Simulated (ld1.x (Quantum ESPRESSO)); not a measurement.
## Building the ultrasoft potential for aluminium (LDA (PZ), scalar-relativistic).

Al (Z = 13), ultrasoft, made with ld1.x (Quantum ESPRESSO) 7.5 (LDA (PZ), scalar-relativistic). Core [Ne], reference 3s2 3p1. Waves: 3s (bound): rcut 1.50, rcutus 1.90 bohr; 3s channel at 1.7 Ry: rcut 1.50, rcutus 1.90 bohr; 3p (bound): rcut 2.05, rcutus 2.85 bohr; 3p channel at 4.95 Ry: rcut 2.05, rcutus 2.85 bohr. Local part: all-electron potential smoothed inside 2.30 bohr (lloc = -1). Core correction: a·sin(br)/r model core, default radius (core density twice the valence density). Augmentation charge: built from norm-conserving waves at rcut, not smoothed further.

Results:

| Property | Result |
| --- | --- |
| Configuration tests | test run stopped at test 6 of 9 (negative rho) |
| Lowest eigenvalue of the overlap operator | 0.34 (s channel) |

A Bessel basis up to 400 Ry misses an occupied level by 0.14 Ry, so cutoffs and ghosts were not judged.

Generation and tests took about 1.1 s on one core of a shared server CPU.
